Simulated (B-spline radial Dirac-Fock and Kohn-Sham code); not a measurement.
X-ray form factors of thorium in several charge states

Level of theory: Dirac-Fock densities; a radial atomic solver.

Configurations: Th⁵⁹⁺ [Ar] 3d10 4s2 4p1; Th⁶²⁺ [Ar] 3d10; Th⁶³⁺ [Ar] 3d9. The first column is f₀ of Th⁵⁹⁺, the others are differences from it.

| s (Å⁻¹) | Th⁵⁹⁺ | Δ Th⁶²⁺ | Δ Th⁶³⁺ |
| --- | --- | --- | --- |
| 0 | 31.000 | -3.000 | -4.000 |
| 0.1 | 30.944 | -2.977 | -3.975 |
| 0.2 | 30.776 | -2.910 | -3.903 |
| 0.3 | 30.499 | -2.802 | -3.784 |
| 0.4 | 30.121 | -2.655 | -3.624 |
| 0.5 | 29.647 | -2.475 | -3.428 |
| 0.7 | 28.451 | -2.044 | -2.953 |
| 0.9 | 26.995 | -1.563 | -2.418 |
| 1.1 | 25.371 | -1.090 | -1.881 |
| 1.4 | 22.803 | -0.490 | -1.173 |

Values without a named source are computed, but for edge energies of neutral atoms, which are taken from tables.
